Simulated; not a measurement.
Input (BLYP/def2-TZVPD):

Input:
```yaml
crystal:
  periodic: [false, false, false]
  atoms:
    - {symbol: Sn, position_ang: [0.00434563, -0.00040758, 0.04862414]}
    - {symbol: H, position_ang: [-0.12919566, -1.28652501, -1.22463579]}
    - {symbol: H, position_ang: [-0.08808596, 1.30690401, -1.20657105]}
basis:
  gaussian:
    orbitals: def2-TZVPD
hamiltonian:
  xc: {name: BLYP}
total_charge: -1
magnetization: {spin_polarized: true, initial_magnetization: 1}
output: {forces: true}
```

End of the output:

```
506 factors; their error is unknown
mean field: 0.17 GiB planned
mean field evaluation 1: about -5861.7022 eV, gradient 1.4e1 eV
mean field evaluation 2: about -5861.2637 eV, gradient 1.6e1 eV
mean field evaluation 4: about -5862.5157 eV, gradient 4.1e-1 eV
mean field evaluation 8: about -5862.5106 eV, gradient 6.5e-2 eV
mean field evaluation 16: about -5860.1566 eV, gradient 4.5e0 eV
mean field -5862.51061754 eV, -215.4432914421 hartree, gradient 1.1e-5 eV, S^2 0.751850; 0 other end points of the search recorded, 0 dependent functions left out
the calculation of the forces begins
reference -5862.51086486 eV, -215.4433005311 hartree; 13, 12 occupied and 61, 62 virtual orbitals, 506 factors
Total energy: -5862.51086486 eV, -215.4433005311 hartree
Atom 0 at     0.004346    -0.000408     0.048624 Å, force     0.022286    -0.002090     0.249362 eV/Å
Atom 1 at    -0.129196    -1.286525    -1.224636 Å, force    -0.013018    -0.117234    -0.125505 eV/Å
Atom 2 at    -0.088086     1.306904    -1.206571 Å, force    -0.009268     0.119324    -0.123857 eV/Å
Dipole moment:     0.026398    -0.002476     0.295377 e Å
```
